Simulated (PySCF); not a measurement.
## Zr(CCH)4: computed shieldings and shifts

Zr(CCH)4, C8H4Zr.

Bonds: Zr1-C2 2.170 Å, Zr1-C5 2.169 Å, Zr1-C8 2.172 Å, Zr1-C11 2.171 Å, C2-C3 1.228 Å, C5-C6 1.228 Å, C8-C9 1.228 Å, C11-C12 1.228 Å. C3 carries H4; C6 carries H7; C9 carries H10; C12 carries H13.

GIAO calculations in PySCF on the PBE0-D3(BJ)/def2-SVP structure: isolated species, scalar relativity only through the core potential, equivalent atoms averaged; basis pcSseg-1 (def2-TZVP on Zr).

Task: Give the isotropic shieldings (ppm) with KT2, PBE0.

Result: 
| atoms | environment | KT2 | PBE0 |
| --- | --- | --- | --- |
| C2/C5/C8/C11 | carbon bonded to C, Zr | 35.9 | 34.8 |
| C3/C6/C9/C12 | carbon bonded to C, H | 108.3 | 100.4 |
| H4/H7/H10/H13 | hydrogen on a carbon bonded to C | 28.86 | 29.35 |
| HOMO–LUMO gap (eV) | – | 3.30 | 5.33 |

Task: And the chemical shifts, against references computed in the same way?

Result: 
```json
{"atoms": "C2/C5/C8/C11", "nucleus, reference": "13C, TMS", "KT2": "147.3", "PBE0": "149.6"}
{"atoms": "C3/C6/C9/C12", "nucleus, reference": "13C, TMS", "KT2": "74.9", "PBE0": "84.0"}
{"atoms": "H4/H7/H10/H13", "nucleus, reference": "1H, TMS", "KT2": "2.32", "PBE0": "1.92"}
```

Task: Which part of the shielding of C2/C5/C8/C11 depends on the functional?

Result: Diamagnetic: KT2 258, PBE0 262 ppm; paramagnetic: KT2 -222, PBE0 -227 ppm.

Zr is described by an effective core potential, so it has no shielding of its own here; spin–orbit effects on the atoms bonded to it, which can be large, are absent, and the values of these neighbours are rough.

Wall times with 13 atoms in the input: PBE0/pcSseg-1 Zr:def2-TZVP NMR shielding, 1.8 min; KT2/pcSseg-1 Zr:def2-TZVP NMR shielding, 2.4 min. They ran on one thread of Intel Xeon at 2.5 GHz. The times give a sense of scale, and aren't a controlled comparison. The hosts were shared with other jobs, which can slow a run.
